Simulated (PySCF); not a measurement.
**Question.** What does the PBE0-D3(BJ)/def2-SVP structure of Tc(PH2)(CO)5, `[O+]#[C-]->[Tc]([PH2])(<-[C-]#[O+])(<-[C-]#[O+])(<-[C-]#[O+])<-[C-]#[O+]` look like in three dimensions? (Singlet state.)

**Answer.** 
```xyz
14
C5H2O5PTc angstrom
Tc    -0.0011   -0.1487   -0.3470
P     -0.0029   -0.1277    2.2358
H      1.0267    0.8469    2.4372
H     -1.0355    0.8438    2.4358
C      0.0012   -0.1419   -2.2945
O      0.0031   -0.1186   -3.4378
C      1.9792   -0.1769   -0.2052
O      3.1125   -0.1923   -0.0944
C     -1.9820   -0.1166   -0.2107
O     -3.1154   -0.0960   -0.1022
C      0.0259    1.8253   -0.1420
O      0.0417    2.9531    0.0182
C     -0.0290   -2.1318   -0.1885
O     -0.0439   -3.2625   -0.0615
```

Orientation and origin are arbitrary. Atoms count from 1 in this order. P2 (phosphorus bonded to Tc and 2 H) is pyramidal (angles 98.4°, 98.4° and 92.1°, sum 288.9°, 0.85 Å off the plane of its three neighbours). Tc1 (technetium bonded to 5 C and P) is distorted octahedral (the three widest angles are 179.3°, 172.0° and 169.5°, the others run from 83.6° to 95.7°). The 5 C–Tc bonds span 1.947 Å (Tc1–C5) to 1.990 Å (Tc1–C13), a spread of 0.043 Å.

Bonds between heavy atoms (Å): Tc1–P2 2.583, Tc1–C5 1.947, Tc1–C7 1.986, Tc1–C9 1.986, Tc1–C11 1.985, Tc1–C13 1.990, C5–O6 1.144, C7–O8 1.139, C9–O10 1.139, C11–O12 1.139, C13–O14 1.138.

Method: PBE0-D3(BJ)/def2-SVP geometry optimisation, gas phase, def2 core potentials past Kr in PySCF 2.14.0.

Point group: Cs (tolerance 0.08 Å). No frequency check.

The PBE0-D3(BJ)/def2-SVP geometry optimisation behind this (14 atoms in its input) needed 2.9 min on one thread of AMD EPYC 9R14, with a peak memory of 0.99 GiB. The host was shared with other jobs.
